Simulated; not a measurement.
Stretching the Ge1–Cl3 bond in ClGeH (SMILES [Cl][GeH]) (multiplicity 1 held, fragments rigid). Energies count from the point at 2.207 Å.
Geometry at that point (charge 0, multiplicity 1):
```
atom    x (Å)    y (Å)    z (Å)
----  -------  -------  -------
Ge     0.5286  -0.1625   0.5049
H      1.6204  -0.3833  -0.6516
Cl    -1.0904   0.3284  -0.9121
```

Restricted levels (R-, RO-) in cc, def2 and unpolarised 6-31G sets keep to the state of the molecule at rest. U- levels take the lowest unrestricted solution at each point, which mixes spins at long bonds. Active spaces are followed from a long bond inwards. Of the coupled-cluster curves, these end over 12 kcal/mol above U-CCSD(T), on another limit or by the restricted method's failure: R-CCSD/def2-SVP. Levels need not reach the same state.

Cores are frozen in the correlated methods. Filled d and f shells under p-block atoms count as core.

Codes used: the program with Gaussian orbitals. Each number belongs to the level named beside it.

Energies in eV.

```csv
R (Å),U-MP2/def2-SVP,R-CCSD/def2-SVP,U-CCSD/def2-SVP,"SC-NEVPT2 on CASSCF(6,4)/def2-SVP","FIC-NEVPT4(SD) on CASSCF(6,4)/def2-SVP","FIC-MRCISD+Q on CASSCF(6,4)/def2-SVP"
1.765,2.68,2.73,2.73,2.78,2.76,2.76
1.986,0.43,0.45,0.45,0.52,0.47,0.47
2.207,0.00,0.00,0.00,0.00,0.00,0.00
2.427,0.31,0.29,0.29,0.29,0.28,0.28
2.648,0.90,0.86,0.86,0.84,0.83,0.83
2.979,1.86,1.78,1.78,1.75,1.72,1.71
3.310,3.03,2.60,2.62,2.54,2.48,2.47
3.862,3.65,3.58,3.39,3.39,3.28,3.28
4.414,3.80,4.12,3.58,3.73,3.58,3.58
5.076,3.84,4.38,3.63,3.88,3.69,3.67
5.958,3.85,4.46,3.64,3.85,3.69,3.69
7.062,3.86,4.48,3.64,3.85,3.70,3.69
```

Doubts at one or more of the structures used: a spin-contaminated determinant (U-MP2/def2-SVP, U-CCSD/def2-SVP); a restricted determinant that unrestricted orbitals would lower (R-CCSD/def2-SVP); T1 above 0.05 (R-CCSD/def2-SVP, U-CCSD/def2-SVP); other coupled-cluster roots lie near (R-CCSD/def2-SVP); the program's own flag: lower state (U-CCSD/def2-SVP); active orbitals that take no part (SC-NEVPT2 on CASSCF(6,4)/def2-SVP, FIC-NEVPT4(SD) on CASSCF(6,4)/def2-SVP, FIC-MRCISD+Q on CASSCF(6,4)/def2-SVP).
